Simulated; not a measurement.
Reaction (redistribution): `OC(F)(S)[SiH2]Cl` + `B[SiH2][SiH2][SiH3]` → `B[SiH2][SiH2][SiH2]Cl` + `OC(F)([SiH3])S`

Gas-phase electronic energies from the program, PBE0-D4/def2-TZVP geometries. CBS: MP2 limit from def2 TZ/QZ plus the TZ coupled-cluster correction, frozen cores. Functionals use def2-TZVPP. B3LYP here is the variant with VWN-RPA as its local correlation; programs differ in this. Each species was taken in one conformer, which may not be the lowest. Close contacts that the SMILES don't draw, and that count in the energies: Cl···B 2.10 Å in `B[SiH2][SiH2][SiH2]Cl`.

`OC(F)(S)[SiH2]Cl`:

```xyz
10

O     0.481    1.376   -0.552
C     0.466    0.007   -0.407
F     0.348   -0.573   -1.665
S     2.012   -0.507    0.371
Si   -0.994   -0.601    0.675
Cl   -2.677    0.160   -0.231
H    -0.379    1.653   -0.895
H     2.696    0.581   -0.021
H    -0.889   -0.016    2.026
H    -1.065   -2.078    0.700
```

`B[SiH2][SiH2][SiH3]`:

Cartesian coordinates in Å:
```
B -0.812 1.997 0.703
Si 1.021 1.226 0.726
Si 0.863 -0.471 -0.902
Si -0.844 -1.964 -0.337
H -1.685 1.518 1.366
H -1.101 2.880 -0.049
H 1.395 0.558 2.004
H 2.109 2.161 0.327
H 0.569 0.134 -2.232
H 2.166 -1.188 -0.997
H -2.143 -1.238 -0.316
H -0.597 -2.528 1.018
H -0.939 -3.084 -1.312
```

`B[SiH2][SiH2][SiH2]Cl`:

Z-matrix (Å, degrees):
```
B
Cl 1 2.097
Si 1 2.017 2 102.9
H 1 1.201 2 101.3 3 -119.4
H 1 1.199 2 98.6 3 121.4
Si 2 2.142 1 102.3 3 55.8
Si 3 2.348 1 103.8 2 -47.8
H 3 1.491 1 114.3 2 -165.7
H 3 1.492 1 115.7 2 67.9
H 6 1.484 2 102.1 1 -162.7
H 6 1.483 2 103.4 1 83.7
H 7 1.488 3 118.5 1 138.1
H 7 1.488 3 115.2 1 -90.3
```

`OC(F)([SiH3])S`:

Cartesian coordinates in Å:
```
O 1.206 0.918 -0.852
C 0.562 0.162 0.086
F 1.402 -0.844 0.545
Si -1.008 -0.625 -0.680
S 0.141 1.232 1.517
H 1.938 1.390 -0.430
H -0.619 -1.515 -1.803
H -1.665 -1.406 0.395
H -1.890 0.467 -1.152
H -0.067 0.222 2.375
```

| level | ΔE (kJ/mol) | difference from CCSD(T)/CBS |
| --- | --- | --- |
| PBE-D4 | -34.2 | -14.3 |
| r2SCAN-D4 | -23.4 | -3.5 |
| PBE0-D4 | -29.2 | -9.3 |
| B3LYP-D4 | -17.1 | 2.8 |
| ωB97X-V | -16.7 | 3.2 |
| ωB97M-V | -22.7 | -2.8 |
| B2PLYP | -13.2 | 6.7 |
| PBE | -28.9 | -9.0 |
| r2SCAN | -22.6 | -2.7 |
| PBE0 | -24.9 | -5.0 |
| B3LYP | -7.9 | 12.0 |
| HF/def2-TZVPP | 25.8 | 45.7 |
| MP2/def2-TZVPP | -24.5 | -4.6 |
| SCS-MP2/def2-TZVPP | -14.6 | 5.3 |
| CCSD/def2-TZVPP | -10.3 | 9.6 |
| CCSD(T)/def2-TZVPP | -17.8 | 2.1 |
| HF/def2-QZVPP | 26.0 | 45.9 |
| MP2/def2-QZVPP | -25.6 | -5.7 |
| SCS-MP2/def2-QZVPP | -15.3 | 4.6 |
| HF/CBS(def2) | 26.0 | 45.9 |
| MP2/CBS(def2) | -26.6 | -6.7 |
| CCSD/CBS(def2) | -12.4 | 7.5 |
| CCSD(T)/CBS | -19.9 | 0 |

Largest T1 diagnostic among the species: 0.014.

The D4 term adds −9.2 kJ/mol with B3LYP and −4.3 kJ/mol with PBE0; it sums over pairs of atoms, weighted by their polarisabilities, and B3LYP, whose exchange is more repulsive, gets the larger term. In def2-TZVPP, CCSD(T) changes the Hartree–Fock value by −43.6 kJ/mol (the triples alone add −7.5 kJ/mol) and MP2 changes it by −50.3 kJ/mol.

CCSD(T)/CBS has its own doubt, a few kJ/mol and more with outer-core shells, so smaller differences from it don't rank the levels.

Wall times of runs on species here (10 to 13 atoms): PBE-D4/def2-TZVPP single point (4 runs), 2 to 4.2 s each; r2SCAN-D4/def2-TZVPP single point (4 runs), 3.8 to 7.5 s each; wB97X-V/def2-TZVPP single point (4 runs), 6.5 to 13 s each; wB97M-V/def2-TZVPP single point (4 runs), 9.5 to 18 s each; PBE0-D4/def2-TZVP relaxation (4 runs), 22 s to 1.7 min each; PBE0-D4/def2-TZVP vibrational analysis (2 runs), 2.8 to 4.8 min each. They ran on 4 threads of various Arm Neoverse and Intel Xeon processors (where recorded). Some hosts were shared, so the times are rough. The program was a development build.
